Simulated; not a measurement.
A short molecular-dynamics run on InH2(iPr) (C3H9In).

```yaml
crystal:
  periodic: [false, false, false]
  atoms:
    - {symbol: In, position_ang: [1.369636, 1.485504, -0.040980]}
    - {symbol: H, position_ang: [3.108132, 1.560720, 0.014459]}
    - {symbol: H, position_ang: [0.458765, 2.973195, -0.081904]}
    - {symbol: C, position_ang: [0.249392, -0.403809, -0.043592]}
    - {symbol: C, position_ang: [-0.701721, -0.467114, -1.233026]}
    - {symbol: C, position_ang: [-0.490890, -0.575583, 1.278866]}
    - {symbol: H, position_ang: [0.997387, -1.208553, -0.139015]}
    - {symbol: H, position_ang: [-0.176605, -0.416886, -2.201106]}
    - {symbol: H, position_ang: [-1.438698, 0.353883, -1.216465]}
    - {symbol: H, position_ang: [-1.279028, -1.411337, -1.231087]}
    - {symbol: H, position_ang: [-1.066375, -1.520819, 1.291635]}
    - {symbol: H, position_ang: [0.187913, -0.605008, 2.147185]}
    - {symbol: H, position_ang: [-1.217918, 0.235817, 1.455031]}
basis:
  gaussian: {orbitals: def2-SVP}
hamiltonian: {xc: {name: PBE}}
md: {timestep: 0.5 fs, n_steps: 15, ensemble: nvt_langevin, temperature: 500, initial_velocities: maxwell_boltzmann, friction: 0.01, seed: 627}
scf: {omitted_lower_state_checks: [starts]}
```

```sh
$ dft run in.yaml --threads 4 --pin off --events-out ev --progress --plain --max-ram 3916MiB
```

```json
{"step": "0", "time (fs)": "0.0", "potential energy (eV)": "-8423.3502", "kinetic (eV)": "0.7756", "T (K)": "462"}
{"step": "1", "time (fs)": "0.5", "potential energy (eV)": "-8423.3294", "kinetic (eV)": "0.7068", "T (K)": "421"}
{"step": "2", "time (fs)": "1.0", "potential energy (eV)": "-8423.2689", "kinetic (eV)": "0.6847", "T (K)": "407"}
{"step": "3", "time (fs)": "1.5", "potential energy (eV)": "-8423.1864", "kinetic (eV)": "0.6007", "T (K)": "357"}
{"step": "4", "time (fs)": "2.0", "potential energy (eV)": "-8423.1113", "kinetic (eV)": "0.5064", "T (K)": "301"}
{"step": "5", "time (fs)": "2.5", "potential energy (eV)": "-8423.0660", "kinetic (eV)": "0.4717", "T (K)": "281"}
{"step": "6", "time (fs)": "3.0", "potential energy (eV)": "-8423.0614", "kinetic (eV)": "0.4594", "T (K)": "273"}
{"step": "7", "time (fs)": "3.5", "potential energy (eV)": "-8423.0873", "kinetic (eV)": "0.4612", "T (K)": "274"}
{"step": "8", "time (fs)": "4.0", "potential energy (eV)": "-8423.1229", "kinetic (eV)": "0.4713", "T (K)": "280"}
{"step": "9", "time (fs)": "4.5", "potential energy (eV)": "-8423.1526", "kinetic (eV)": "0.5316", "T (K)": "316"}
{"step": "10", "time (fs)": "5.0", "potential energy (eV)": "-8423.1640", "kinetic (eV)": "0.5511", "T (K)": "328"}
{"step": "11", "time (fs)": "5.5", "potential energy (eV)": "-8423.1511", "kinetic (eV)": "0.4978", "T (K)": "296"}
{"step": "12", "time (fs)": "6.0", "potential energy (eV)": "-8423.1185", "kinetic (eV)": "0.4361", "T (K)": "260"}
{"step": "13", "time (fs)": "6.5", "potential energy (eV)": "-8423.0735", "kinetic (eV)": "0.3786", "T (K)": "225"}
{"step": "14", "time (fs)": "7.0", "potential energy (eV)": "-8423.0262", "kinetic (eV)": "0.3067", "T (K)": "183"}
{"step": "15", "time (fs)": "7.5", "potential energy (eV)": "-8422.9843", "kinetic (eV)": "0.2727", "T (K)": "162"}
```

Velocities are drawn at the set temperature; a run this short doesn't reach equilibrium. Under Langevin dynamics the printed temperature counts 3N degrees of freedom, so it starts below the set value.

In the def2 sets In takes a core potential; there is no spin–orbit coupling.

Frames (Å, forces in eV/Å):

```xyz
13
time=0.0 fs
In    1.370    1.486   -0.041    0.058    0.059   -0.002
H     3.108    1.561    0.014    0.171    0.014    0.006
H     0.459    2.973   -0.082   -0.083    0.145   -0.003
C     0.249   -0.404   -0.044   -0.072   -0.027   -0.004
C    -0.702   -0.467   -1.233    0.054    0.032   -0.001
C    -0.491   -0.576    1.279    0.053    0.038   -0.004
H     0.997   -1.209   -0.139    0.205   -0.177   -0.023
H    -0.177   -0.417   -2.201    0.114    0.011   -0.240
H    -1.439    0.354   -1.216   -0.185    0.192   -0.002
H    -1.279   -1.411   -1.231   -0.145   -0.232   -0.003
H    -1.066   -1.521    1.292   -0.143   -0.234    0.007
H     0.188   -0.605    2.147    0.154   -0.009    0.219
H    -1.218    0.236    1.455   -0.181    0.188    0.051
13
time=0.5 fs
In    1.370    1.486   -0.040    0.047    0.009   -0.024
H     3.106    1.550    0.009    0.198    0.028    0.012
H     0.452    2.964   -0.081   -0.095    0.185    0.002
C     0.250   -0.403   -0.045   -0.185    0.092   -0.133
C    -0.706   -0.469   -1.239    0.205    0.178    0.015
C    -0.489   -0.574    1.277    0.386    1.065    0.414
H     0.994   -1.209   -0.152    0.227   -0.204    0.019
H    -0.169   -0.422   -2.207   -0.006    0.009   -0.105
H    -1.452    0.350   -1.228   -0.056    0.072    0.001
H    -1.268   -1.418   -1.227   -0.220   -0.291   -0.048
H    -1.057   -1.493    1.287   -0.608   -1.029    0.016
H     0.197   -0.612    2.158   -0.135    0.053   -0.142
H    -1.232    0.247    1.458    0.240   -0.167   -0.028
13
time=1.0 fs
In    1.370    1.486   -0.038    0.032   -0.030   -0.046
H     3.105    1.540    0.003    0.222    0.041    0.018
H     0.446    2.957   -0.080   -0.099    0.211    0.007
C     0.251   -0.403   -0.047   -0.258    0.179   -0.238
C    -0.709   -0.470   -1.245    0.304    0.333    0.028
C    -0.488   -0.571    1.276    0.783    2.042    0.766
H     0.991   -1.211   -0.164    0.223   -0.199    0.062
H    -0.160   -0.425   -2.212   -0.125    0.005    0.023
H    -1.467    0.348   -1.240    0.101   -0.081    0.006
H    -1.257   -1.426   -1.223   -0.281   -0.322   -0.095
H    -1.048   -1.467    1.283   -1.102   -1.840    0.024
H     0.206   -0.620    2.168   -0.386    0.116   -0.465
H    -1.244    0.258    1.461    0.587   -0.453   -0.091
13
time=1.5 fs
In    1.370    1.486   -0.037    0.024   -0.063   -0.070
H     3.104    1.529   -0.003    0.237    0.053    0.025
H     0.439    2.950   -0.080   -0.101    0.235    0.014
C     0.251   -0.402   -0.050   -0.309    0.249   -0.318
C    -0.713   -0.472   -1.252    0.375    0.493    0.035
C    -0.486   -0.569    1.274    1.142    2.858    1.033
H     0.988   -1.213   -0.176    0.209   -0.181    0.105
H    -0.152   -0.428   -2.217   -0.239    0.002    0.137
H    -1.482    0.346   -1.252    0.268   -0.251    0.014
H    -1.244   -1.434   -1.219   -0.344   -0.346   -0.142
H    -1.041   -1.446    1.279   -1.543   -2.544    0.033
H     0.213   -0.626    2.178   -0.580    0.170   -0.723
H    -1.255    0.268    1.464    0.861   -0.675   -0.143
13
time=2.0 fs
In    1.370    1.486   -0.036    0.039   -0.097   -0.095
H     3.105    1.519   -0.009    0.228    0.065    0.031
H     0.431    2.942   -0.081   -0.104    0.263    0.020
C     0.251   -0.401   -0.052   -0.338    0.284   -0.383
C    -0.717   -0.474   -1.257    0.427    0.646    0.046
C    -0.484   -0.566    1.274    1.373    3.353    1.221
H     0.985   -1.215   -0.189    0.183   -0.145    0.151
H    -0.144   -0.432   -2.221   -0.336    0.002    0.219
H    -1.497    0.344   -1.265    0.427   -0.411    0.027
H    -1.232   -1.443   -1.215   -0.403   -0.366   -0.180
H    -1.038   -1.431    1.274   -1.826   -2.981    0.040
H     0.219   -0.632    2.185   -0.723    0.211   -0.918
H    -1.262    0.276    1.466    1.054   -0.823   -0.179
13
time=2.5 fs
In    1.371    1.486   -0.034    0.071   -0.128   -0.121
H     3.107    1.508   -0.015    0.202    0.077    0.037
H     0.423    2.933   -0.082   -0.107    0.290    0.026
C     0.251   -0.400   -0.054   -0.327    0.272   -0.443
C    -0.720   -0.475   -1.262    0.450    0.740    0.060
C    -0.482   -0.562    1.273    1.413    3.410    1.355
H     0.982   -1.218   -0.200    0.130   -0.076    0.198
H    -0.137   -0.435   -2.223   -0.415    0.005    0.281
H    -1.511    0.341   -1.276    0.565   -0.546    0.041
H    -1.221   -1.452   -1.213   -0.438   -0.349   -0.209
H    -1.038   -1.424    1.270   -1.879   -3.049    0.048
H     0.225   -0.638    2.192   -0.839    0.253   -1.077
H    -1.265    0.282    1.468    1.173   -0.898   -0.194
13
time=3.0 fs
In    1.371    1.486   -0.033    0.102   -0.148   -0.148
H     3.110    1.498   -0.021    0.174    0.088    0.043
H     0.415    2.926   -0.082   -0.104    0.309    0.033
C     0.250   -0.399   -0.057   -0.295    0.224   -0.512
C    -0.724   -0.477   -1.267    0.468    0.752    0.109
C    -0.479   -0.558    1.273    1.202    2.991    1.423
H     0.980   -1.223   -0.212    0.055    0.022    0.251
H    -0.132   -0.438   -2.225   -0.475    0.013    0.309
H    -1.524    0.336   -1.286    0.664   -0.632    0.049
H    -1.210   -1.461   -1.211   -0.450   -0.298   -0.236
H    -1.043   -1.426    1.265   -1.658   -2.696    0.059
H     0.231   -0.644    2.195   -0.921    0.292   -1.179
H    -1.267    0.285    1.470    1.238   -0.918   -0.199
13
time=3.5 fs
In    1.371    1.486   -0.032    0.124   -0.154   -0.176
H     3.112    1.489   -0.028    0.147    0.099    0.050
H     0.406    2.919   -0.083   -0.093    0.316    0.040
C     0.250   -0.398   -0.059   -0.272    0.171   -0.579
C    -0.727   -0.478   -1.272    0.458    0.690    0.224
C    -0.476   -0.554    1.272    0.786    2.218    1.401
H     0.978   -1.226   -0.224   -0.012    0.114    0.308
H    -0.128   -0.440   -2.225   -0.497    0.024    0.271
H    -1.535    0.330   -1.293    0.723   -0.674    0.049
H    -1.201   -1.471   -1.209   -0.439   -0.212   -0.263
H    -1.051   -1.434    1.262   -1.231   -2.026    0.075
H     0.236   -0.649    2.195   -0.950    0.324   -1.205
H    -1.267    0.286    1.471    1.256   -0.891   -0.194
13
time=4.0 fs
In    1.371    1.486   -0.030    0.136   -0.152   -0.204
H     3.114    1.480   -0.034    0.125    0.111    0.056
H     0.397    2.914   -0.084   -0.076    0.313    0.048
C     0.249   -0.397   -0.062   -0.263    0.126   -0.623
C    -0.729   -0.479   -1.277    0.429    0.567    0.401
C    -0.473   -0.548    1.273    0.307    1.299    1.287
H     0.975   -1.230   -0.234   -0.056    0.189    0.356
H    -0.125   -0.443   -2.222   -0.476    0.034    0.164
H    -1.545    0.321   -1.300    0.736   -0.661    0.046
H    -1.194   -1.480   -1.207   -0.415   -0.115   -0.290
H    -1.062   -1.448    1.258   -0.732   -1.242    0.097
H     0.238   -0.654    2.192   -0.927    0.347   -1.163
H    -1.263    0.285    1.471    1.211   -0.816   -0.174
13
time=4.5 fs
In    1.372    1.486   -0.029    0.144   -0.137   -0.233
H     3.116    1.472   -0.040    0.097    0.123    0.063
H     0.387    2.910   -0.084   -0.050    0.296    0.056
C     0.248   -0.396   -0.064   -0.260    0.076   -0.660
C    -0.732   -0.480   -1.283    0.416    0.367    0.635
C    -0.470   -0.543    1.273   -0.158    0.370    1.077
H     0.971   -1.234   -0.242   -0.090    0.257    0.396
H    -0.122   -0.445   -2.217   -0.417    0.043   -0.001
H    -1.551    0.310   -1.308    0.683   -0.573    0.042
H    -1.189   -1.488   -1.205   -0.376   -0.013   -0.318
H    -1.075   -1.464    1.253   -0.243   -0.466    0.127
H     0.239   -0.659    2.184   -0.852    0.355   -1.048
H    -1.257    0.284    1.471    1.105   -0.698   -0.137
13
time=5.0 fs
In    1.372    1.486   -0.028    0.149   -0.109   -0.262
H     3.119    1.465   -0.046    0.064    0.134    0.070
H     0.375    2.906   -0.085   -0.016    0.269    0.064
C     0.247   -0.395   -0.066   -0.272    0.024   -0.700
C    -0.734   -0.481   -1.289    0.382    0.092    0.936
C    -0.468   -0.538    1.273   -0.590   -0.494    0.784
H     0.966   -1.237   -0.251   -0.112    0.311    0.431
H    -0.121   -0.447   -2.210   -0.307    0.049   -0.236
H    -1.556    0.298   -1.316    0.578   -0.435    0.040
H    -1.186   -1.496   -1.205   -0.311    0.124   -0.343
H    -1.089   -1.482    1.248    0.199    0.231    0.161
H     0.237   -0.663    2.174   -0.718    0.347   -0.858
H    -1.248    0.281    1.469    0.953   -0.543   -0.088
13
time=5.5 fs
In    1.372    1.486   -0.026    0.137   -0.065   -0.290
H     3.121    1.459   -0.051    0.039    0.145    0.077
H     0.363    2.903   -0.087    0.026    0.231    0.072
C     0.246   -0.393   -0.069   -0.292   -0.043   -0.739
C    -0.736   -0.482   -1.294    0.324   -0.216    1.273
C    -0.465   -0.533    1.273   -0.935   -1.247    0.441
H     0.962   -1.238   -0.258   -0.127    0.357    0.460
H    -0.121   -0.448   -2.203   -0.161    0.056   -0.509
H    -1.559    0.285   -1.324    0.448   -0.273    0.037
H    -1.186   -1.504   -1.205   -0.228    0.279   -0.362
H    -1.103   -1.498    1.243    0.556    0.798    0.190
H     0.233   -0.666    2.163   -0.538    0.325   -0.619
H    -1.237    0.279    1.468    0.751   -0.346   -0.030
13
time=6.0 fs
In    1.372    1.486   -0.025    0.096   -0.008   -0.319
H     3.122    1.453   -0.056    0.031    0.156    0.083
H     0.350    2.902   -0.089    0.081    0.175    0.081
C     0.245   -0.391   -0.071   -0.340   -0.086   -0.761
C    -0.738   -0.482   -1.299    0.302   -0.531    1.574
C    -0.463   -0.529    1.273   -1.186   -1.872    0.050
H     0.958   -1.239   -0.264   -0.116    0.373    0.479
H    -0.122   -0.450   -2.197   -0.022    0.063   -0.759
H    -1.561    0.272   -1.331    0.287   -0.084    0.032
H    -1.187   -1.511   -1.206   -0.148    0.418   -0.375
H    -1.115   -1.513    1.240    0.816    1.226    0.209
H     0.228   -0.669    2.150   -0.310    0.290   -0.328
H    -1.225    0.275    1.466    0.508   -0.119    0.035
13
time=6.5 fs
In    1.372    1.486   -0.024    0.041    0.053   -0.345
H     3.122    1.448   -0.060    0.028    0.167    0.089
H     0.337    2.903   -0.090    0.142    0.109    0.090
C     0.243   -0.390   -0.073   -0.422   -0.076   -0.757
C    -0.740   -0.483   -1.303    0.327   -0.814    1.808
C    -0.461   -0.525    1.273   -1.342   -2.397   -0.384
H     0.951   -1.239   -0.269   -0.062    0.341    0.486
H    -0.123   -0.452   -2.193    0.098    0.067   -0.964
H    -1.562    0.259   -1.337    0.105    0.124    0.029
H    -1.189   -1.516   -1.207   -0.084    0.506   -0.381
H    -1.124   -1.526    1.238    0.992    1.531    0.223
H     0.222   -0.672    2.137   -0.050    0.243    0.000
H    -1.211    0.272    1.464    0.226    0.148    0.108
13
time=7.0 fs
In    1.373    1.486   -0.023   -0.020    0.116   -0.370
H     3.122    1.442   -0.064    0.027    0.177    0.094
H     0.324    2.905   -0.090    0.207    0.038    0.098
C     0.242   -0.389   -0.076   -0.521   -0.034   -0.738
C    -0.742   -0.484   -1.306    0.419   -1.015    1.935
C    -0.461   -0.522    1.273   -1.387   -2.835   -0.833
H     0.945   -1.237   -0.274    0.018    0.274    0.484
H    -0.124   -0.454   -2.191    0.165    0.073   -1.081
H    -1.564    0.246   -1.343   -0.069    0.320    0.024
H    -1.190   -1.519   -1.210   -0.050    0.526   -0.374
H    -1.130   -1.533    1.235    1.091    1.720    0.237
H     0.217   -0.674    2.123    0.209    0.190    0.330
H    -1.198    0.268    1.461   -0.089    0.450    0.195
13
time=7.5 fs
In    1.373    1.486   -0.021   -0.086    0.178   -0.395
H     3.122    1.439   -0.069    0.030    0.186    0.099
H     0.313    2.908   -0.089    0.270   -0.032    0.106
C     0.240   -0.388   -0.078   -0.648    0.059   -0.710
C    -0.745   -0.485   -1.309    0.577   -1.130    1.957
C    -0.460   -0.519    1.274   -1.328   -3.201   -1.238
H     0.937   -1.234   -0.277    0.133    0.158    0.465
H    -0.124   -0.456   -2.192    0.168    0.080   -1.095
H    -1.567    0.235   -1.349   -0.215    0.482    0.017
H    -1.189   -1.520   -1.214   -0.046    0.489   -0.359
H    -1.133   -1.537    1.233    1.130    1.820    0.250
H     0.214   -0.675    2.112    0.431    0.142    0.615
H    -1.185    0.266    1.458   -0.415    0.768    0.288
```

Hardware: 4 threads of Arm Neoverse V2 on a shared host. Wall time 20 s.
